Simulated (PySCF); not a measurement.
HBe, charge +1, singlet, geometry from GFN2-xTB (such geometries of metal compounds can be far from the true shape) (a state made from the parent by changing its charge); DF-R2SCAN/def2-SVPD run with PySCF.

Input for PySCF:
```python
from pyscf import gto, scf, dft

mol = gto.Mole()
mol.atom = '''
    Be   -0.000000   -0.000000   -0.279547
    H     0.000000    0.000000    1.118187
'''
mol.basis = 'def2-svpd'
mol.charge = 1
mol.spin = 0
mol.verbose = 4
mol.build()

mf = dft.RKS(mol)
mf.xc = 'r2scan'
mf = mf.density_fit(auxbasis='def2-universal-jkfit')
mf.kernel()
mf.analyze()
```

What does PySCF print? Leave out banner, timings and long lists.


```
PySCF version 2.14.0

[INPUT] verbose = 4
[INPUT] num. atoms = 2
[INPUT] num. electrons = 4
[INPUT] charge = 1
[INPUT] spin (= nelec alpha-beta = 2S) = 0
[INPUT] symmetry False subgroup None
[INPUT] Mole.unit = angstrom
[INPUT] Symbol           X                Y                Z      unit          X                Y                Z       unit  Magmom
[INPUT]  1 Be     0.000000000000   0.000000000000  -0.279547000000 AA    0.000000000000   0.000000000000  -0.528267268944 Bohr   0.0
[INPUT]  2 H      0.000000000000   0.000000000000   1.118187000000 AA    0.000000000000   0.000000000000   2.113067186049 Bohr   0.0

nuclear repulsion = 1.51438603030333
number of shells = 10
number of NR pGTOs = 32
number of NR cGTOs = 20
basis = def2-svpd
ecp = {}

******** <class 'pyscf.df.df_jk.DFRKS'> ********
method = DFRKS
initial guess = minao
damping factor = 0
level_shift factor = 0
DIIS = <class 'pyscf.scf.diis.CDIIS'>
diis_start_cycle = 1
diis_space = 8
diis_damp = 0
SCF conv_tol = 1e-09
SCF conv_tol_grad = None
SCF max_cycles = 50
direct_scf = False
XC library pyscf.dft.libxc version 7.1.2
    S. Lehtola, C. Steigemann, M. J. T. Oliveira, and M. A. L. Marques,  SoftwareX 7, 1–5 (2018)
XC functionals = r2scan
    J. W. Furness, A. D. Kaplan, J. Ning, J. P. Perdew, and J. Sun,  J. Phys. Chem. Lett. 11, 8208–8215 (2020)
    J. W. Furness, A. D. Kaplan, J. Ning, J. P. Perdew, and J. Sun,  J. Phys. Chem. Lett. 11, 9248–9248 (2020)
    J. W. Furness, A. D. Kaplan, J. Ning, J. P. Perdew, and J. Sun,  J. Phys. Chem. Lett. 11, 8208–8215 (2020)
    J. W. Furness, A. D. Kaplan, J. Ning, J. P. Perdew, and J. Sun,  J. Phys. Chem. Lett. 11, 9248–9248 (2020)
radial grids:
    Treutler-Ahlrichs [JCP 102, 346 (1995); DOI:10.1063/1.469408] (M4) radial grids

becke partition: Becke, JCP 88, 2547 (1988); DOI:10.1063/1.454033
pruning grids: <function nwchem_prune>
grids dens level: 3
symmetrized grids: False
atomic radii adjust function: <function treutler_atomic_radii_adjust>
small_rho_cutoff = 0
Set gradient conv threshold to 3.16228e-05
Initial guess from minao.
tot grids = 23536
init E= -15.1490006548587
  HOMO = -0.357411741862323  LUMO = -0.143364238494141  gap/eV = 5.82453
cycle= 1 E= -14.9008771864641  delta_E= 0.248  |g|= 0.154  |ddm|=  1.5
  HOMO = -0.560047292040906  LUMO = -0.365709210949284  gap/eV = 5.28821
cycle= 2 E= -14.9116140807975  delta_E= -0.0107  |g|= 0.0878  |ddm|= 0.857
  HOMO = -0.583041500450054  LUMO = -0.375512345239207  gap/eV = 5.64716
cycle= 3 E= -14.9165237773164  delta_E= -0.00491  |g|= 0.0111  |ddm|= 0.299
  HOMO = -0.575507764126549  LUMO = -0.370836679751224  gap/eV = 5.56938
cycle= 4 E= -14.9165980137108  delta_E= -7.42e-05  |g|= 0.00108  |ddm|= 0.026
  HOMO = -0.575899376673821  LUMO = -0.373018799301647  gap/eV = 5.52066
cycle= 5 E= -14.9165993792708  delta_E= -1.37e-06  |g|= 0.000387  |ddm|= 0.00562
  HOMO = -0.576042765699151  LUMO = -0.373571925789566  gap/eV = 5.50951
cycle= 6 E= -14.9165994732255  delta_E= -9.4e-08  |g|= 1.22e-05  |ddm|= 0.0015
  HOMO = -0.576046294620155  LUMO = -0.373596060862962  gap/eV = 5.50895
cycle= 7 E= -14.9165994733693  delta_E= -1.44e-10  |g|= 5.26e-07  |ddm|= 7.02e-05
  HOMO = -0.576046164451163  LUMO = -0.373596382979567  gap/eV = 5.50894
Extra cycle  E= -14.9165994733695  delta_E= -1.95e-13  |g|= 2.12e-07  |ddm|= 1.94e-06
converged SCF energy = -14.9165994733695
**** SCF Summaries ****
Total Energy =                         -14.916599473369450
Nuclear Repulsion Energy =               1.514386030303334
One-electron Energy =                  -21.002659153172239
Two-electron Energy =                    4.571673649499455
Two-electron Coulomb Energy =            7.481150998834652
DFT Exchange-Correlation Energy =       -2.909477349335197
HOMO-LUMO gap [eV] =                     5.508939153288265
**** MO energy ****
MO #1   energy= -4.38653663793654  occ= 2
MO #2   energy= -0.576046164451163 occ= 2
MO #3   energy= -0.373596382979567 occ= 0
MO #4   energy= -0.311200418815024 occ= 0
MO #5   energy= -0.311200418815018 occ= 0
MO #6   energy= -0.0717650730695898 occ= 0
MO #7   energy= -0.041940734230157 occ= 0
MO #8   energy= -0.0220932337270068 occ= 0
MO #9   energy= -0.022093233727006 occ= 0
MO #10  energy= -0.00982204006412046 occ= 0
 ** Mulliken pop on meta-lowdin orthogonal AOs  **
 ** Mulliken pop  **
pop of  0 Be 1s           1.99988
pop of  0 Be 2s           0.67063
pop of  0 Be 3s           0.01426
pop of  0 Be 2px          0.00000
pop of  0 Be 2py          0.00000
pop of  0 Be 2pz          0.05597
pop of  0 Be 3px          0.00000
pop of  0 Be 3py          0.00000
pop of  0 Be 3pz          0.01739
pop of  0 Be 4px          0.00000
pop of  0 Be 4py          0.00000
pop of  0 Be 4pz          0.00011
pop of  1 H 1s            1.22495
pop of  1 H 2s            0.00001
pop of  1 H 2px           0.00000
pop of  1 H 2py           0.00000
pop of  1 H 2pz           0.01675
pop of  1 H 3px           0.00000
pop of  1 H 3py           0.00000
pop of  1 H 3pz           0.00005
 ** Mulliken atomic charges  **
charge of    0Be =      1.24176
charge of    1H =     -0.24176

WARN: System has nonzero charge 1; the dipole moment is origin-dependent.
Location of origin: [0. 0. 0.]

Dipole moment(X, Y, Z, Debye):  0.00000, -0.00000, -3.72274
```
